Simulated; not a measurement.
Trial structure: Hf(OH)3 (intended: SMILES [OH][Hf]([OH])[OH]), all coordinates scaled by 1.25.

```xyz
7

Hf     0.1495    -0.3215     0.3621
O      2.0042    -0.4208    -1.0421
H      2.0227     0.2851    -2.0203
O     -0.4801    -1.3124     2.3667
H     -1.5479    -1.0312     2.8494
O     -1.2534     1.1764    -0.7268
H     -0.8950     1.6244    -1.7890
```
Charge 0, spin multiplicity 2.

Describe the outcome of relaxing it with PBE0/def2-TZVP with def2 ECPs, unrestricted.

After 20 energy evaluations the energy has fallen by 150.0 kcal/mol and it ends with the intended connectivity, three OH groups on Hf. Against the start: Newly counted as bonds: O2–H3 (1.21 → 0.95 Å), O4–H5 (1.21 → 0.95 Å), O6–H7 (1.21 → 0.95 Å). The end point (C3h): minimum.

Final geometry:
Distances (Å): Hf1–O2 1.924, Hf1–O4 1.924, Hf1–O6 1.924, O2–H3 0.951, O4–H5 0.951, O6–H7 0.951; angles (°): O2–Hf1–O4 120.0, O2–Hf1–O6 120.0, O4–Hf1–O6 120.0, Hf1–O2–H3 171.5, Hf1–O4–H5 171.5, Hf1–O6–H7 171.4.

At the end point <S²> = 0.75. Spin–orbit coupling is left out, which matters for heavy atoms. The multiplicity was held at 2; other spin states were not compared, and one may lie lower. Bonds are judged by distance (1.2 times the sum of covalent radii, 1.32 for bridging hydrogen, 1.5 where pieces are held stiffly; atoms across a flat four-ring of two O, N, S or halogen bridges, and doubly bridged s-block atoms, are not joined).
